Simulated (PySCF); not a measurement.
Isomers of C7H15N, mass 113.120 u with the commonest isotopes. Theory: PBE0/pcSseg-1 in PySCF (dipole) on a GFN2-xTB geometry, gas phase. One conformer each, none proved a minimum here; rigid rotors.

Question: Order these by out-of-plane moment Σ m c² = (Ia + Ib − Ic)/2, smallest first.
A. `[CH3:1][NH:2][CH:3]1[CH2:4][CH2:5][CH2:6][CH2:7][CH2:8]1` with C1–N2–C3–C4 -166°, N2–C3–C4–C5 -177°, C3–C4–C5–C6 58°, C4–C5–C6–C7 -58°, C5–C6–C7–C8 58°
B. `[CH3:1][CH2:2][CH2:3][N:4]1[CH2:5][CH2:6][CH2:7][CH2:8]1` with C1–C2–C3–N4 173°, C2–C3–N4–C5 68°, C3–N4–C5–C6 148°, N4–C5–C6–C7 6°, C5–C6–C7–C8 -29°, C6–C7–C8–N4 42°
C. `[CH3:1][CH2:2][N:3]([CH2:4][CH3:5])[CH:6]1[CH2:7][CH2:8]1` with C1–C2–N3–C4 158°, C2–N3–C4–C5 64°, C2–N3–C6–C7 162°
D. `[CH2:1]=[CH:2][CH2:3][C@H:4]([CH3:5])[NH:6][CH2:7][CH3:8]` with C1–C2–C3–C4 102°, C2–C3–C4–C5 63°, C3–C4–N6–C7 -71°, C4–N6–C7–C8 -178°
E. `[CH3:1][C:2]([CH3:3])=[CH:4][C@@H:5]([CH3:6])[CH2:7][NH2:8]` with C2–C4–C5–C6 130°, C4–C5–C7–N8 177°, C5–C7–N8–H 64° and -56°

Answer: B (17.54 u·Å²), A (19.32 u·Å²), C (27.82 u·Å²), D (41.61 u·Å²), E (54.38 u·Å²).

Question: Order these by dipole moment, largest first.
A. `[CH3:1][NH:2][CH:3]1[CH2:4][CH2:5][CH2:6][CH2:7][CH2:8]1` with C1–N2–C3–C4 -166°, N2–C3–C4–C5 -177°, C3–C4–C5–C6 58°, C4–C5–C6–C7 -58°, C5–C6–C7–C8 58°
B. `[CH3:1][C:2]([CH3:3])=[CH:4][C@@H:5]([CH3:6])[CH2:7][NH2:8]` with C2–C4–C5–C6 130°, C4–C5–C7–N8 177°, C5–C7–N8–H 64° and -56°
C. `[CH3:1][CH2:2][CH2:3][N:4]1[CH2:5][CH2:6][CH2:7][CH2:8]1` with C1–C2–C3–N4 173°, C2–C3–N4–C5 68°, C3–N4–C5–C6 148°, N4–C5–C6–C7 6°, C5–C6–C7–C8 -29°, C6–C7–C8–N4 42°

Answer: B (1.53 D), A (0.92 D), C (0.58 D).

Question: Order these by radius of gyration √(Σ m r²/M), largest first.
A. `[CH3:1][NH:2][CH:3]1[CH2:4][CH2:5][CH2:6][CH2:7][CH2:8]1` with C1–N2–C3–C4 -166°, N2–C3–C4–C5 -177°, C3–C4–C5–C6 58°, C4–C5–C6–C7 -58°, C5–C6–C7–C8 58°
B. `[CH3:1][CH2:2][N:3]([CH2:4][CH3:5])[CH:6]1[CH2:7][CH2:8]1` with C1–C2–N3–C4 158°, C2–N3–C4–C5 64°, C2–N3–C6–C7 162°
C. `[CH3:1][CH2:2][CH2:3][N:4]1[CH2:5][CH2:6][CH2:7][CH2:8]1` with C1–C2–C3–N4 173°, C2–C3–N4–C5 68°, C3–N4–C5–C6 148°, N4–C5–C6–C7 6°, C5–C6–C7–C8 -29°, C6–C7–C8–N4 42°
D. `[CH2:1]=[CH:2][CH2:3][C@H:4]([CH3:5])[NH:6][CH2:7][CH3:8]` with C1–C2–C3–C4 102°, C2–C3–C4–C5 63°, C3–C4–N6–C7 -71°, C4–N6–C7–C8 -178°
E. `[CH3:1][C:2]([CH3:3])=[CH:4][C@@H:5]([CH3:6])[CH2:7][NH2:8]` with C2–C4–C5–C6 130°, C4–C5–C7–N8 177°, C5–C7–N8–H 64° and -56°

Answer: E (2.313 Å), C (2.250 Å), D (2.168 Å), A (2.067 Å), B (2.032 Å).

```tsv
SMILES	point group	Ia (u·Å²)	Ib (u·Å²)	Ic (u·Å²)	κ	μa (D)	μb (D)	μc (D)
CNC1CCCCC1	C1	127.50	375.08	463.95	-0.82	0.04	0.34	0.85
CCCN1CCCC1	C1	91.27	499.10	555.29	-0.96	0.29	0.07	0.50
CC(C)=C[C@@H](C)CN	C1	144.94	514.68	550.85	-0.95	0.81	0.49	1.20
CCN(CC)C1CC1	C1	229.35	265.59	439.29	0.43	0.41	0.05	0.45
C=CC[C@H](C)NCC	C1	213.20	360.16	490.13	-0.44	0.33	0.40	0.41
```

Time and hardware: 5 timed runs behind this (PBE0/pcSseg-1 NMR shielding; inputs of 23 atoms) took 31 to 79 s of wall time each (median 38 s), on one thread of AMD EPYC 7R13 or Arm Neoverse V1 (where recorded). Some hosts were shared with other jobs.
